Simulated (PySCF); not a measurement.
## Bk²⁺: excitation energy

Bk²⁺ [Rn] 5f9 (high-spin determinant) → Bk²⁺ [Rn] 5f8 7s1 (8F), as a difference of total energies. Calculation: PySCF 2.14, in cc-pVDZ-X2C; the spin-free X2C one-electron Hamiltonian (Gaussian nucleus). The calculations carry no spin-orbit coupling.

```tsv
method	excitation energy (eV)
PBEsol	2.579
M06-2X	1.564
```

The basis was made for the ground configuration and has no added diffuse functions, so the excitation energy can come out too high.

One determinant can mix LS terms or lose the atom's symmetry, so its energy needn't be that of a pure term.
